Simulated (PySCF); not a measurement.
C₄H₁₃OSi₂, charge +1, singlet, geometry from GFN2-xTB (a state made from the parent by changing its charge); HF/STO-3G (PySCF).

The PySCF input:
```python
from pyscf import gto, scf

mol = gto.M(
    atom='''
C     2.86515613   -0.96154363    0.61130205
Si    1.55035669    0.17095118   -0.10480136
C     1.87778186    1.70436206   -1.13878481
O     0.06605082   -0.19759096    0.18624518
Si   -1.62845232   -0.52782508    0.44122636
C    -2.31400278    1.12660654    1.04837335
C    -2.22017945   -1.06852531   -1.27129565
H     3.31049285   -0.53127624    1.50783718
H     2.44733487   -1.93069133    0.88608136
H     3.67770529   -1.13097146   -0.09361661
H     1.01215334    2.36732624   -1.15514938
H     2.10906473    1.44260372   -2.17092771
H     2.72803022    2.26995542   -0.76051092
H    -1.51844973   -1.58093673    1.44480244
H    -3.35720140    1.02680467    1.33288060
H    -2.26377103    1.89653478    0.28089414
H    -1.77712957    1.49405564    1.91964961
H    -3.26413024   -1.36553785   -1.23888408
H    -2.13621373   -0.26793822   -2.00360067
H    -1.65548810   -1.91836414   -1.64693723
''',
    basis='sto-3g',
    charge=1,
    verbose=4,
)

mf = scf.RHF(mol)
mf.kernel()
```

The log (banner, timings and long lists left out):

```
PySCF version 2.14.0

[INPUT] verbose = 4
[INPUT] num. atoms = 20
[INPUT] num. electrons = 72
[INPUT] charge = 1
[INPUT] spin (= nelec alpha-beta = 2S) = 0
[INPUT] symmetry False subgroup None
[INPUT] Mole.unit = angstrom
[INPUT] Symbol           X                Y                Z      unit          X                Y                Z       unit  Magmom
[INPUT]  1 C      2.865156130000  -0.961543630000   0.611302050000 AA    5.414360389819  -1.817054117520   1.155193453885 Bohr   0.0
[INPUT]  2 Si     1.550356690000   0.170951180000  -0.104801360000 AA    2.929749539487   0.323050910871  -0.198045867882 Bohr   0.0
[INPUT]  3 C      1.877781860000   1.704362060000  -1.138784810000 AA    3.548493437076   3.220777510500  -2.151991405715 Bohr   0.0
[INPUT]  4 O      0.066050820000  -0.197590960000   0.186245180000 AA    0.124817960103  -0.373392799090   0.351952382220 Bohr   0.0
[INPUT]  5 Si    -1.628452320000  -0.527825080000   0.441226360000 AA   -3.077328891713  -0.997444842877   0.833796979339 Bohr   0.0
[INPUT]  6 C     -2.314002780000   1.126606540000   1.048373350000 AA   -4.372831505682   2.128977810744   1.981138507793 Bohr   0.0
[INPUT]  7 C     -2.220179450000  -1.068525310000  -1.271295650000 AA   -4.195531107887  -2.019220193066  -2.402400601851 Bohr   0.0
[INPUT]  8 H      3.310492850000  -0.531276240000   1.507837180000 AA    6.255924823831  -1.003966590089   2.849399310637 Bohr   0.0
[INPUT]  9 H      2.447334870000  -1.930691330000   0.886081360000 AA    4.624792639398  -3.648477844772   1.674451094482 Bohr   0.0
[INPUT] 10 H      3.677705290000  -1.130971460000  -0.093616610000 AA    6.949855764964  -2.137226314099  -0.176909753610 Bohr   0.0
[INPUT] 11 H      1.012153340000   2.367326240000  -1.155149380000 AA    1.912692608664   4.473598241096  -2.182915961161 Bohr   0.0
[INPUT] 12 H      2.109064730000   1.442603720000  -2.170927710000 AA    3.985554718680   2.726125937079  -4.102458808129 Bohr   0.0
[INPUT] 13 H      2.728030220000   2.269955420000  -0.760510920000 AA    5.155229975337   4.289594058772  -1.437157353541 Bohr   0.0
[INPUT] 14 H     -1.518449730000  -1.580936730000   1.444802440000 AA   -2.869454123620  -2.987537439965   2.730280915703 Bohr   0.0
[INPUT] 15 H     -3.357201400000   1.026804670000   1.332880600000 AA   -6.344191191006   1.940379609724   2.518779290746 Bohr   0.0
[INPUT] 16 H     -2.263771030000   1.896534780000   0.280894140000 AA   -4.277907255425   3.583931319912   0.530812994595 Bohr   0.0
[INPUT] 17 H     -1.777129570000   1.494055640000   1.919649610000 AA   -3.358288175166   2.823355974462   3.627612018028 Bohr   0.0
[INPUT] 18 H     -3.264130240000  -1.365537850000  -1.238884080000 AA   -6.168312188511  -2.580492549227  -2.341151611284 Bohr   0.0
[INPUT] 19 H     -2.136213730000  -0.267938220000  -2.003600670000 AA   -4.036858893236  -0.506329854103  -3.786256529295 Bohr   0.0
[INPUT] 20 H     -1.655488100000  -1.918364140000  -1.646937230000 AA   -3.128419111477  -3.625182831787  -3.112260309050 Bohr   0.0

nuclear repulsion = 453.035604769621
number of shells = 38
number of NR pGTOs = 168
number of NR cGTOs = 56
basis = sto-3g
ecp = {}

******** <class 'pyscf.scf.hf.RHF'> ********
method = RHF
initial guess = minao
damping factor = 0
level_shift factor = 0
DIIS = <class 'pyscf.scf.diis.CDIIS'>
diis_start_cycle = 1
diis_space = 8
diis_damp = 0
SCF conv_tol = 1e-09
SCF conv_tol_grad = None
SCF max_cycles = 50
direct_scf = True
direct_scf_tol = 1e-13
Set gradient conv threshold to 3.16228e-05
Initial guess from minao.
init E= -802.632449846532
  HOMO = -0.334421782389357  LUMO = 0.0548070114939676  gap/eV = 10.59145
cycle= 1 E= -802.099829563776  delta_E= 0.533  |g|= 0.523  |ddm|=    5
  HOMO = -0.37978318774401  LUMO = 0.00667149723876059  gap/eV = 10.51597
cycle= 2 E= -802.182945687741  delta_E= -0.0831  |g|= 0.33  |ddm|=  1.2
  HOMO = -0.517075793989723  LUMO = 0.00138327543116001  gap/eV = 14.10799
cycle= 3 E= -802.215028833265  delta_E= -0.0321  |g|= 0.039  |ddm|= 0.443
  HOMO = -0.517117462445395  LUMO = 0.0120454679136625  gap/eV = 14.39926
cycle= 4 E= -802.215931737776  delta_E= -0.000903  |g|= 0.00543  |ddm|= 0.0967
  HOMO = -0.516705358754837  LUMO = 0.0119022707198824  gap/eV = 14.38415
cycle= 5 E= -802.215947592256  delta_E= -1.59e-05  |g|= 0.00144  |ddm|= 0.0122
  HOMO = -0.516952536314363  LUMO = 0.011833225518445  gap/eV = 14.38899
cycle= 6 E= -802.215949191081  delta_E= -1.6e-06  |g|= 0.00047  |ddm|= 0.00377
  HOMO = -0.517005877642724  LUMO = 0.0119161010787727  gap/eV = 14.39270
cycle= 7 E= -802.215949397019  delta_E= -2.06e-07  |g|= 0.000182  |ddm|= 0.00138
  HOMO = -0.517034617416332  LUMO = 0.0119604176337842  gap/eV = 14.39469
cycle= 8 E= -802.215949429205  delta_E= -3.22e-08  |g|= 2.17e-05  |ddm|= 0.00071
  HOMO = -0.517033368312996  LUMO = 0.0119499438416748  gap/eV = 14.39437
cycle= 9 E= -802.215949429562  delta_E= -3.57e-10  |g|= 5.32e-06  |ddm|= 6.1e-05
  HOMO = -0.517033696625994  LUMO = 0.0119502425053916  gap/eV = 14.39439
Extra cycle  E= -802.215949429581  delta_E= -1.86e-11  |g|= 2.28e-06  |ddm|= 1.14e-05
converged SCF energy = -802.215949429581
```
